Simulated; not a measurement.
The numbers below are computed, except where a source is named.
Species: Cm20+. Configuration: [Xe] 4f14 5d8. Code: a radial shooting solver on a logarithmic mesh with Libxc functionals. Model: non-relativistic Kohn-Sham, TPSS, spin-polarised, spherical densities, point nucleus; open shells are filled with parallel spins first (spin-orbit coupling, left out, can overturn this in heavy ions); meta-GGA in the generalised Kohn-Sham scheme; relativity is left out, which matters for an element this heavy. Some entries of the table are withheld. Estimate them.

| orbital | occ. | eigenvalue (eV) | r(max) (bohr) |
|---|---|---|---|
| 1s down | 1 | -110234.6 | 0.01046 |
| 1s up | 1 | -110234.6 | 0.01046 |
| 2s up | 1 | -19640.38 | 0.05649 |
| 2s down | 1 | -19639.75 | 0.05649 |
| 2p up | 3 | -19038.79 | 0.04371 |
| 2p down | 3 | -19038.32 | 0.04371 |
| 3s up | 1 | -5339.702 | 0.1522 |
| 3s down | 1 | -5339.479 | 0.1522 |
| 3p up | 3 | -5043.907 | 0.1425 |
| 3p down | 3 | -5043.674 | 0.1425 |
| 3d up | 5 | -4493.522 | 0.1109 |
| 3d down | 5 | -4493.080 | 0.1109 |
| 4s up | 1 | -1689.236 | 0.3296 |
| 4s down | 1 | -1688.969 | 0.3296 |
| 4p up | 3 | -1550.326 | 0.3259 |
| 4p down | 3 | -1549.981 | 0.3259 |
| 4d up | 5 | -1291.672 | 0.3126 |
| 4d down | 5 | -1291.155 | 0.3127 |
| 4f up | 7 | -932.9138 | 0.2626 |
| 4f down | 7 | -932.3210 | 0.2626 |
| 5s up | 1 | -676.6166 | 0.6602 |
| 5s down | 1 | -673.7723 | 0.6597 |
| 5p up | 3 | -618.8775 | 0.6746 |
| 5p down | 3 | -616.0255 | 0.6741 |
| 5d up | 5 | -515.2524 | (1) |
| 5d down | 3 | -512.4481 | (2) |

Answer. 
(1) 5d up r(max) (bohr): 0.7054
(2) 5d down r(max) (bohr): 0.7051

Timing: the run behind this took 0.2 s of wall time on one thread (processor not recorded).
